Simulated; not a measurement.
Results of a calculation; reference values are marked as such.
Np58+, 35 electrons, occupied as [Ar] 3d10 4s2 4p5 (the NIST ground configuration).

Code: a radial shooting solver on a logarithmic mesh with Libxc functionals. Model: scalar-relativistic Kohn-Sham, exchange-only LDA, spin-polarised, spherical densities, point nucleus; open shells are filled with parallel spins first (spin-orbit coupling, left out, can overturn this in heavy ions).

Energy parts (hartree):
part                   energy
total             -26039.5540
kinetic            31278.5842
electron-nucleus  -61509.9279
Hartree             4518.3829
exchange            -326.5932

Orbitals (lengths in bohr, moments of r in powers of bohr; r(90%) holds 90 % of the orbital's charge):
[
 {"orbital": "1s up", "occ.": "1", "eigenvalue (hartree)": "-4501.678", "<r>": "0.01342", "<r^4>": "1.844e-07", "<r^2>": "0.0002535", "r(90%)": "0.0249"},
 {"orbital": "1s down", "occ.": "1", "eigenvalue (hartree)": "-4501.619", "<r>": "0.01342", "<r^4>": "1.844e-07", "<r^2>": "0.0002535", "r(90%)": "0.0249"},
 {"orbital": "2s up", "occ.": "1", "eigenvalue (hartree)": "-944.6305", "<r>": "0.05630", "<r^4>": "0.00002498", "<r^2>": "0.003775", "r(90%)": "0.0880"},
 {"orbital": "2s down", "occ.": "1", "eigenvalue (hartree)": "-944.5936", "<r>": "0.05630", "<r^4>": "0.00002498", "<r^2>": "0.003775", "r(90%)": "0.0880"},
 {"orbital": "2p up", "occ.": "3", "eigenvalue (hartree)": "-802.7691", "<r>": "0.05262", "<r^4>": "0.00002297", "<r^2>": "0.003394", "r(90%)": "0.0861"},
 {"orbital": "2p down", "occ.": "3", "eigenvalue (hartree)": "-802.7204", "<r>": "0.05262", "<r^4>": "0.00002297", "<r^2>": "0.003394", "r(90%)": "0.0861"},
 {"orbital": "3s up", "occ.": "1", "eigenvalue (hartree)": "-325.5675", "<r>": "0.1435", "<r^4>": "0.0008290", "<r^2>": "0.02355", "r(90%)": "0.210"},
 {"orbital": "3s down", "occ.": "1", "eigenvalue (hartree)": "-325.5150", "<r>": "0.1435", "<r^4>": "0.0008286", "<r^2>": "0.02355", "r(90%)": "0.210"},
 {"orbital": "3p up", "occ.": "3", "eigenvalue (hartree)": "-285.9237", "<r>": "0.1471", "<r^4>": "0.0009721", "<r^2>": "0.02509", "r(90%)": "0.219"},
 {"orbital": "3p down", "occ.": "3", "eigenvalue (hartree)": "-285.8655", "<r>": "0.1471", "<r^4>": "0.0009713", "<r^2>": "0.02508", "r(90%)": "0.219"},
 {"orbital": "3d up", "occ.": "5", "eigenvalue (hartree)": "-253.5525", "<r>": "0.1332", "<r^4>": "0.0007237", "<r^2>": "0.02062", "r(90%)": "0.205"},
 {"orbital": "3d down", "occ.": "5", "eigenvalue (hartree)": "-253.4995", "<r>": "0.1332", "<r^4>": "0.0007230", "<r^2>": "0.02061", "r(90%)": "0.205"},
 {"orbital": "4s up", "occ.": "1", "eigenvalue (hartree)": "-156.2380", "<r>": "0.2855", "<r^4>": "0.01166", "<r^2>": "0.09175", "r(90%)": "0.404"},
 {"orbital": "4s down", "occ.": "1", "eigenvalue (hartree)": "-156.0464", "<r>": "0.2855", "<r^4>": "0.01166", "<r^2>": "0.09174", "r(90%)": "0.404"},
 {"orbital": "4p up", "occ.": "3", "eigenvalue (hartree)": "-141.4873", "<r>": "0.2986", "<r^4>": "0.01430", "<r^2>": "0.1010", "r(90%)": "0.426"},
 {"orbital": "4p down", "occ.": "2", "eigenvalue (hartree)": "-141.2949", "<r>": "0.2986", "<r^4>": "0.01431", "<r^2>": "0.1010", "r(90%)": "0.426"},
 {"orbital": "4d up", "occ.": "0", "eigenvalue (hartree)": "-128.6124", "<r>": "0.2948", "<r^4>": "0.01433", "<r^2>": "0.09945", "r(90%)": "0.428"},
 {"orbital": "4d down", "occ.": "0", "eigenvalue (hartree)": "-128.4283", "<r>": "0.2948", "<r^4>": "0.01434", "<r^2>": "0.09945", "r(90%)": "0.428"},
 {"orbital": "5s up", "occ.": "0", "eigenvalue (hartree)": "-91.32393", "<r>": "0.4806", "<r^4>": "0.08935", "<r^2>": "0.2585", "r(90%)": "0.667"},
 {"orbital": "5s down", "occ.": "0", "eigenvalue (hartree)": "-91.22464", "<r>": "0.4810", "<r^4>": "0.08959", "<r^2>": "0.2589", "r(90%)": "0.667"}
]

The highest occupied level is 4p down at -3844.8 eV. Summed over all electrons, <r^2> = 1.121 bohr^2, which gives a Langevin (diamagnetic) susceptibility term of -0.888 x 10^-6 cm^3/mol. The density falls to 0.001 e/bohr^3 at r = 0.78 bohr.

Timing: the run behind this took 0.2 s of wall time on one thread (processor not recorded).
